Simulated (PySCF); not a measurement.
**Electron correlation in Cu (copper, neutral)**

[Ar] 3d9 4s1 4p1, one real determinant (an excited configuration). Calculation: PySCF 2.14, in def2-TZVPPD (6s6p4d2f1g, 67 functions); the non-relativistic Hamiltonian (point nucleus). Frozen: [Ne]; 19 electrons correlated.

```json
{"level": "CCSD", "correlation energy (mhartree)": "-632.80"}
{"level": "(T)", "correlation energy (mhartree)": "-12.88"}
{"level": "CCSD(T)", "correlation energy (mhartree)": "-645.68"}
```

Diagnostics: T1 = 0.012, D1 = 0.0389, largest double amplitude 0.032.

The real determinant used has ⟨L²⟩ near 8 against 12 for a pure F term, so it mixes terms.

Cost of the coupled-cluster step: 41 s of wall time on 1 thread of Neoverse-V2 (shared host), for 19 correlated electrons.

The reference is one real determinant that mixes LS terms of this configuration.

This basis was not built for core-valence correlation, so the inner-shell part is incomplete.
